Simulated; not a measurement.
Rg, 111 electrons, occupied as [Rn] 5f14 6d10 7d1 (a chosen configuration; the ground configuration is not known). Calculated with a radial shooting solver on a logarithmic mesh with Libxc functionals: scalar-relativistic Kohn-Sham, LDA (Slater exchange, VWN5 correlation), spin-polarised, spherical densities, finite nucleus; open shells are filled with parallel spins first (spin-orbit coupling, left out, can overturn this in heavy ions); Fermi nuclear charge, rms radius 6.05 fm (estimated from 0.836 A^(1/3) + 0.57 fm).

Unscreened Slater integrals over Kohn-Sham orbitals (cm^-1). They are taken over the spin-up orbitals.

integral,value
"F0(7d,7d)",19543
"F2(7d,7d)",10519
"F4(7d,7d)",6935.8
"F0(7d,6d)",25145
"F2(7d,6d)",2141.4
"F4(7d,6d)",614.35
"G0(7d,6d)",330.78
"G2(7d,6d)",387.78
"G4(7d,6d)",304.90
"F0(7d,6p)",25319
"F2(7d,6p)",1244.9
"G1(7d,6p)",557.49
"G3(7d,6p)",368.86
"F0(7d,5f)",25436
"F2(7d,5f)",651.00
"F4(7d,5f)",201.58
"G1(7d,5f)",129.54
"G3(7d,5f)",121.07
"G5(7d,5f)",99.181
"F0(6d,6d)",110520
"F2(6d,6d)",57894
"F4(6d,6d)",38438
"F0(6d,6p)",129170
"F2(6d,6p)",61748
"G1(6d,6p)",68241
"G3(6d,6p)",42838
"F0(6d,5f)",140150
"F2(6d,5f)",40077
"F4(6d,5f)",19633
"G1(6d,5f)",13340
"G3(6d,5f)",11973
"G5(6d,5f)",9656.6
"F0(6p,6p)",164860
"F2(6p,6p)",90212
"F0(6p,5f)",193530
"F2(6p,5f)",78202
"G2(6p,5f)",37748
"G4(6p,5f)",30091
"F0(5f,5f)",271190
"F2(5f,5f)",138170
"F4(5f,5f)",92145
"F6(5f,5f)",68494

Derived for the open shells (J is the average intra-shell exchange parameter used in DFT+U). 7d: Racah B = F2/49 - 5 F4/441 = 136.0 cm^-1, C = 35 F4/441 = 550.5 cm^-1, C/B = 4.05, F4/F2 = 0.659, J = (F2 + F4)/14 = 1247 cm^-1.

Time and hardware: the calculation behind this needed 0.48 s (wall time) on one thread of Arm Neoverse N1. The host was shared with other jobs.
